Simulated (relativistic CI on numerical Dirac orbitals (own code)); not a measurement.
# Energy levels of Rf⁴³⁺

Calculated at this level of theory: Dirac-Coulomb-Breit CI, separate exchange-only KLI orbitals for each configuration, model QED, unscaled Slater integrals (own radial code, finite nucleus).

Configurations in the expansion (outside the closed core [Kr]): 4d¹⁰4f¹⁴5s, 4d¹⁰4f¹⁴5p, 4d¹⁰4f¹⁴5d, 4d¹⁰4f¹³5s², 4d¹⁰4f¹⁴5f, 4d¹⁰4f¹²5s5p², 4d¹⁰4f¹⁴5g, 4d¹⁰4f¹³5s5p, 4d¹⁰4f¹³5p², 4d¹⁰4f¹²5s²5p, 4d¹⁰4f¹²5s5d², 4d¹⁰4f¹³5p5d, 4d¹⁰4f¹⁴6s, 4d¹⁰4f¹³5s5d, 4d⁹4f¹⁴5s², 4d¹⁰4f¹²5s²5d. Levels of other configurations are missing.

The lowest level is 4d¹⁰4f¹⁴5s ²S1/2, with 100 % of that term; Hund's rules for 4d¹⁰4f¹⁴5s give ²S with J = 1/2, in agreement.

| No. | Configuration | Term | J | E (Ry) | % | Lifetime (s) |
| --- | --- | --- | --- | --- | --- | --- |
| 1 | 4d¹⁰4f¹⁴5s | ²S | 1/2 | 0.0000 | 100 |  |
| 2 | 4d¹⁰4f¹⁴5p | ²P° | 1/2 | 7.0087 | 100 | 1.39e-11 |
| 3 | 4d¹⁰4f¹⁴5p | ²P° | 3/2 | 19.4152 | 100 | 6.46e-13 |
| 4 | 4d¹⁰4f¹³5s² | ²F° | 7/2 | 22.3469 | 100 |  |
| 5 | 4d¹⁰4f¹³5s² | ²F° | 5/2 | 24.1398 | 100 |  |
| 6 | 4d¹⁰4f¹³5s5p | ⁴D | 7/2 | 28.5567 | 32 | 2.54e-09 |
| 7 | 4d¹⁰4f¹³5s5p | ²G | 7/2 | 29.0573 | 33 | 3.46e-11 |
| 8 | 4d¹⁰4f¹³5s5p | ²G | 9/2 | 29.0586 | 41 | 3.17e-11 |
| 9 | 4d¹⁰4f¹³5s5p | ²D | 5/2 | 29.0895 | 38 | 3.19e-11 |
| 10 | 4d¹⁰4f¹⁴5d | ²D | 3/2 | 30.0404 | 99 | 3.75e-13 |
| 11 | 4d¹⁰4f¹³5s5p | ⁴G | 5/2 | 30.3677 | 56 | 1.08e-09 |
| 12 | 4d¹⁰4f¹³5s5p | ²G | 7/2 | 30.8695 | 42 | 3.13e-11 |
| 13 | 4d¹⁰4f¹³5s5p | ²D | 5/2 | 30.8926 | 29 | 3.37e-11 |
| 14 | 4d¹⁰4f¹³5s5p | ⁴F | 3/2 | 30.9426 | 46 | 1.56e-11 |
| 15 | 4d¹⁰4f¹⁴5d | ²D | 5/2 | 32.2829 | 100 | 1.48e-12 |
| 16 | 4f¹³5p²(1S) | ²F° | 7/2 | 36.4620 | 37 | 5.76e-12 |
| 17 | 4f¹³5p²(1S) | ²F° | 5/2 | 38.3016 | 41 | 5.71e-12 |
| 18 | 4d¹⁰4f¹³5s5p | ⁴G | 11/2 | 41.0417 | 100 | 3.50e-08 |
| 19 | 4d¹⁰4f¹³5s5p | ²D | 3/2 | 41.1778 | 73 | 1.64e-09 |
| 20 | 4d¹⁰4f¹³5s5p | ⁴D | 5/2 | 41.2251 | 39 | 4.74e-11 |
| 21 | 4d¹⁰4f¹³5s5p | ²F | 7/2 | 41.2994 | 34 | 4.46e-11 |
| 22 | 4d¹⁰4f¹³5s5p | ⁴F | 9/2 | 41.3106 | 56 | 6.53e-11 |
| 23 | 4d¹⁰4f¹³5s5p | ²D | 5/2 | 42.0534 | 69 | 5.06e-13 |
| 24 | 4d¹⁰4f¹³5s5p | ²G | 9/2 | 42.1102 | 72 | 4.57e-13 |
| 25 | 4d¹⁰4f¹³5s5p | ²F | 7/2 | 42.2932 | 68 | 4.44e-13 |
| 26 | 4d¹⁰4f¹³5s5p | ⁴D | 1/2 | 42.7217 | 100 | 2.93e-08 |
| 27 | 4d¹⁰4f¹³5s5p | ⁴D | 3/2 | 42.8810 | 61 | 3.40e-11 |
| 28 | 4d¹⁰4f¹³5s5p | ²G | 9/2 | 42.9662 | 61 | 7.59e-11 |
| 29 | 4d¹⁰4f¹³5s5p | ⁴F | 5/2 | 43.0674 | 49 | 1.30e-10 |
| 30 | 4d¹⁰4f¹³5s5p | ⁴F | 7/2 | 43.1066 | 32 | 3.00e-11 |

Energies count from the lowest computed level; ° marks odd parity; lifetimes are radiative, by E1, M1, E2, M2 decay to levels of this space only; some are left blank where a channel outside the calculation adds to the decay or the decay crosses a small, uncertain gap. Percentages are summed over parent terms; the parents shown are those of the largest component, closed shells are left out there.

The mean weight of the leading LS term, summed over parents, in these 30 levels is 64 %, and that of the leading jj configuration (from the same eigenvectors) 99 %, so jj coupling describes them better and the LS labels are nominal.

At this charge energies of transitions that change n are usually good to better than 1 %, and those within a shell (Δn = 0) to a few per cent.

LS names give the leading component of a level, which can be under half, so a name can repeat, a term be missing and a line seem to break the LS rules.

Time and hardware: the calculation behind this needed 2 s (wall time) on one thread (processor not recorded).
